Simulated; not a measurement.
Values are calculated unless marked as measured or tabulated.
Rf2+, 102 electrons, occupied as [Rn] 5f14 7s2 (the NIST ground configuration).

Code: a radial shooting solver on a logarithmic mesh with Libxc functionals. Model: scalar-relativistic Kohn-Sham, r2SCAN, spin-polarised, spherical densities, finite nucleus; meta-GGA in the generalised Kohn-Sham scheme; Fermi nuclear charge, rms radius 5.95 fm (estimated from 0.836 A^(1/3) + 0.57 fm).

Energy parts (hartree):
| part | energy |
|---|---|
| total | -38464.9172 |
| kinetic | 48113.3714 |
| electron-nucleus | -99949.0186 |
| Hartree | 13962.7236 |
| exchange-correlation | -591.9936 |

Orbitals (lengths in bohr, moments of r in powers of bohr; r(max) is where P^2 peaks; r(90%) holds 90 % of the orbital's charge):
| orbital | occ. | eigenvalue (hartree) | r(max) | r(90%) |
|---|---|---|---|---|
| 1s | 2 | -5800.058 | 0.006350 | 0.0211 |
| 2s | 2 | -1141.846 | 0.03946 | 0.0741 |
| 2p | 6 | -899.7419 | 0.03520 | 0.0752 |
| 3s | 2 | -300.3899 | 0.1129 | 0.180 |
| 3p | 6 | -234.8004 | 0.1190 | 0.194 |
| 3d | 10 | -188.3713 | 0.09809 | 0.184 |
| 4s | 2 | -82.71038 | 0.2502 | 0.373 |
| 4p | 6 | -61.35827 | 0.2737 | 0.414 |
| 4d | 10 | -43.57463 | 0.2762 | 0.437 |
| 4f | 14 | -26.09020 | 0.2353 | 0.436 |
| 5s | 2 | -20.15380 | 0.5064 | 0.742 |
| 5p | 6 | -13.27244 | 0.5701 | 0.852 |
| 5d | 10 | -7.04944 | 0.6318 | 0.998 |
| 6s | 2 | -3.59124 | 1.049 | 1.62 |
| 6p | 6 | -1.94556 | 1.277 | 2.07 |
| 5f | 14 | -1.35436 | 0.7401 | 1.46 |
| 7s | 2 | -0.74836 | 2.568 | 4.05 |

The highest occupied level is 7s at -20.364 eV. The density falls to 0.001 e/bohr^3 at r = 4.27 bohr. Summed over all electrons, <r^2> = 61.38 bohr^2, which gives a Langevin (diamagnetic) susceptibility term of -48.6 x 10^-6 cm^3/mol. The electron density at the nucleus is 1.95e+07 e/bohr^3 (large components only).

Run time: the run behind this needed 0.42 s (wall time) on one thread (processor not recorded).
